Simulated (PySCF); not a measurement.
These 4 structures share the formula C4H17N3Si3. The calculation used PBE0-D3(BJ)/def2-SVP geometry optimisation, gas phase (PySCF 2.14.0). One conformer each; no zero-point energy, no entropy. No frequencies were run at this level. Point groups hold within 0.08 Å.

Question: Rank from lowest to highest electronic energy at this level (kcal/mol).
A. `[NH2:1][SiH2:2][N:3]([SiH3:4])[SiH2:5][N:6]1[CH2:7][CH2:8][CH2:9][CH2:10]1` with H–N1–Si2–N3 -136° and 75°, N1–Si2–N3–Si4 -102°, Si2–N3–Si5–N6 -112°, N3–Si5–N6–C7 -137°, Si5–N6–C7–C8 -122°, N6–C7–C8–C9 -22°, C7–C8–C9–C10 -1°, C8–C9–C10–N6 24°
B. `[CH3:1][C:2]([CH3:3])([CH3:4])[SiH:5]1[NH:6][SiH2:7][NH:8][SiH2:9][NH:10]1` with C2–Si5–N6–Si7 -164°, Si5–N6–Si7–N8 8°, N6–Si7–N8–Si9 39°, Si7–N8–Si9–N10 -39°
C. `[CH3:1][CH:2]([CH3:3])[Si@@H:4]1[NH:5][SiH2:6][NH:7][Si@@H:8]([CH3:9])[NH:10]1` with C1–C2–Si4–N5 55°, C2–Si4–N5–Si6 -159°, Si4–N5–Si6–N7 40°, N5–Si6–N7–Si8 7°, Si6–N7–Si8–C9 -164°
D. `[CH3:1][CH:2]([CH3:3])[Si@@H:4]1[NH:5][SiH2:6][NH:7][Si@H:8]([CH3:9])[NH:10]1` with C1–C2–Si4–N5 -179°, C2–Si4–N5–Si6 -108°, Si4–N5–Si6–N7 -48°, N5–Si6–N7–Si8 45°, Si6–N7–Si8–C9 112°

Answer: C (0.0), D (0.2), B (11.0), A (52.6).

As drawn, the lowest has an Si–C bond, which the highest lacks. Neighbours under 2.5 kcal/mol apart (CC(C)[Si@@H]1N[SiH2]N[Si@@H](C)N1 and CC(C)[Si@@H]1N[SiH2]N[Si@H](C)N1) can change places with a better method, another conformer or zero-point energy. CC(C)[Si@@H]1N[SiH2]N[Si@@H](C)N1 and CC(C)[Si@@H]1N[SiH2]N[Si@H](C)N1 are stereoisomers, 0.2 kcal/mol apart in the conformers taken.

```json
{"SMILES": "CC(C)[Si@@H]1N[SiH2]N[Si@@H](C)N1", "E (Eh)": "-1194.34918", "E rel (kcal/mol)": "0.0", "dipole (D)": "1.10", "point group": "C1", "A, B, C (MHz)": "1161, 612.2, 468.4"}
{"SMILES": "CC(C)[Si@@H]1N[SiH2]N[Si@H](C)N1", "E (Eh)": "-1194.34884", "E rel (kcal/mol)": "0.2", "dipole (D)": "0.37", "point group": "C1", "A, B, C (MHz)": "1284, 565.0, 429.8"}
{"SMILES": "CC(C)(C)[SiH]1N[SiH2]N[SiH2]N1", "E (Eh)": "-1194.33166", "E rel (kcal/mol)": "11.0", "dipole (D)": "1.23", "point group": "Cs", "A, B, C (MHz)": "1418, 572.8, 464.5"}
{"SMILES": "N[SiH2]N([SiH3])[SiH2]N1CCCC1", "E (Eh)": "-1194.26533", "E rel (kcal/mol)": "52.6", "dipole (D)": "2.21", "point group": "C1", "A, B, C (MHz)": "1292, 521.8, 442.6"}
```

Question: How do the relative energies change in single points at PBE0/pcSseg-1 (no added dispersion term) on the same geometries?

Answer: 
```csv
SMILES,PBE0-D3(BJ)/def2-SVP (kcal/mol),PBE0/pcSseg-1 (kcal/mol),shift
CC(C)[Si@@H]1N[SiH2]N[Si@@H](C)N1,0.0,0.3,+0.3
CC(C)[Si@@H]1N[SiH2]N[Si@H](C)N1,0.2,0.0,-0.2
CC(C)(C)[SiH]1N[SiH2]N[SiH2]N1,11.0,12.2,+1.2
N[SiH2]N([SiH3])[SiH2]N1CCCC1,52.6,55.1,+2.5
```

Each column counts from its own lowest isomer. CC(C)[Si@@H]1N[SiH2]N[Si@H](C)N1 becomes the lowest; the largest shift is 2.5 kcal/mol.

Question: As an exercise, what shares would exp(−E/RT) give at 298.15 K from these electronic energies alone (no entropy, no degeneracies)?

Answer: RT = 0.592 kcal/mol: CC(C)[Si@@H]1N[SiH2]N[Si@@H](C)N1 58.9 %, CC(C)[Si@@H]1N[SiH2]N[Si@H](C)N1 41.1 %, CC(C)(C)[SiH]1N[SiH2]N[SiH2]N1 under 0.1 %, N[SiH2]N([SiH3])[SiH2]N1CCCC1 under 0.1 %.

Wall time of the runs with 27 atoms in the input: PBE0/pcSseg-1 NMR shielding (4 runs), 94 s to 5.1 min each; PBE0-D3(BJ)/def2-SVP geometry optimisation (4 runs), 15 to 58 min each. They ran on one thread of Arm Neoverse V1 or Intel Xeon at 2.5 GHz. This isn't a like-for-like benchmark. The hosts were shared with other jobs.
